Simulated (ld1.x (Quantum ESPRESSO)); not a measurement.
barium (Ba): TM pseudisation with PBE, scalar-relativistic reference atom.

ld1.x (Quantum ESPRESSO) 7.5 was run on this input:

```
&input
   title='Ba', zed=56., rel=1, dft='PBE', iswitch=3,
   config='[Xe] 4f-2 5d0 6s2 6p0',
   nld=4, rlderiv=4.55, eminld=-4.0, emaxld=5.0, deld=0.02
 /
 &inputp
   pseudotype=2, tm=.true., lloc=2,
   nlcc=.false.,
   file_pseudopw='Ba.UPF', file_wfcaegen='ae.wfc', file_wfcncgen='nc.wfc', file_beta='beta', file_chi='chi'
 /
4
5S  1  0   2.00   0.00  2.80  2.80  0.0
5P  2  1   6.00   0.00  3.05  3.05  0.0
4F  4  3  -2.00   0.40  3.50  3.50  0.0
5D  3  2   0.00   0.00  4.20  4.20  0.0
 &test
   configts(1)='5s2 5p6 5d0 6s2 6p0'
 /
```

Command:

```bash
ld1.x < Ba.in > Ba.out
```

Output (shortened: banner, matrices, multipoles, cross overlaps and the repeated all-electron block are left out):

```
[... start of the log left out ...]
     s(6P/6P) =  1.000000  <r> =   6.4470  <r2> =   47.4223  r(max) =   5.4040

     ------------------------ End of All-electron run ------------------------

     --------------------- Generating NC pseudopotential ---------------------

      Generating local pot.: lloc=2, matching radius rcloc =   4.2000

      Wfc   5S  rcut= 2.786  Using Troullier-Martins method

      Wfc   5P  rcut= 3.079  Using Troullier-Martins method

      Wfc   4F  rcut= 3.489  Using Troullier-Martins method

       Warning: n=2, l=0 expected 1 nodes, found 2
       Setting wfc to zero for this iteration
       (This warning will only be printed once per wavefunction)

     ------------------- End of pseudopotential generation -------------------

     Computing logarithmic derivative in   4.56500

       Warning: n=1, l=0 expected 0 nodes, found 1
       Setting wfc to zero for this iteration
       (This warning will only be printed once per wavefunction)

       Warning: n=2, l=1 expected 0 nodes, found 1
       Setting wfc to zero for this iteration
       (This warning will only be printed once per wavefunction)

 %%%%%%%%%%%%%%%%%%%%%%%%%%%%%%%%%%%%%%%%%%%%%%%%%%%%%%%%%%%%%%%%%%%%%%%%%%%%%%
     Error in routine run_pseudo (1):
     Errors in PS-KS equation
 %%%%%%%%%%%%%%%%%%%%%%%%%%%%%%%%%%%%%%%%%%%%%%%%%%%%%%%%%%%%%%%%%%%%%%%%%%%%%%

     stopping ...
```

The run stopped because the pseudo-atom solver did not find the valence states with the expected number of nodes, which is the usual sign of a ghost state.

The run took about 0.54 s on one core of a shared server CPU.
